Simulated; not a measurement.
All-electron atom: Ra68+ in [Ar] 3d2 (the NIST ground configuration). All-electron calculation, Dirac Kohn-Sham, PBE, spin-unpolarised, spherical densities, point nucleus; open shells are shared between the two j in proportion to 2j + 1. Program: a radial shooting solver on a logarithmic mesh with Libxc functionals.

Unscreened Slater integrals over Kohn-Sham orbitals (eV). Large and small components are both included.

| integral | value |
|---|---|
| F0(3d5/2,3d5/2) | 180.65 |
| F2(3d5/2,3d5/2) | 93.864 |
| F4(3d5/2,3d5/2) | 60.841 |
| F0(3d5/2,3d3/2) | 183.58 |
| F2(3d5/2,3d3/2) | 94.695 |
| G2(3d5/2,3d3/2) | 91.900 |
| G4(3d5/2,3d3/2) | 59.525 |
| F0(3d5/2,3p3/2) | 166.58 |
| F2(3d5/2,3p3/2) | 79.195 |
| G1(3d5/2,3p3/2) | 81.075 |
| G3(3d5/2,3p3/2) | 55.130 |
| F0(3d5/2,3p1/2) | 176.23 |
| G3(3d5/2,3p1/2) | 62.625 |
| F0(3d3/2,3d3/2) | 186.73 |
| F2(3d3/2,3d3/2) | 95.787 |
| F0(3d3/2,3p3/2) | 168.86 |
| F2(3d3/2,3p3/2) | 78.730 |
| G1(3d3/2,3p3/2) | 78.710 |
| G3(3d3/2,3p3/2) | 53.478 |
| F0(3d3/2,3p1/2) | 178.99 |
| G1(3d3/2,3p1/2) | 95.940 |
| F0(3p3/2,3p3/2) | 158.66 |
| F2(3p3/2,3p3/2) | 78.470 |
| F0(3p3/2,3p1/2) | 166.35 |
| G2(3p3/2,3p1/2) | 77.770 |
| F0(3p1/2,3p1/2) | 175.92 |

Time and hardware: the run behind this took 0.08 s (wall time) on one thread (processor not recorded).
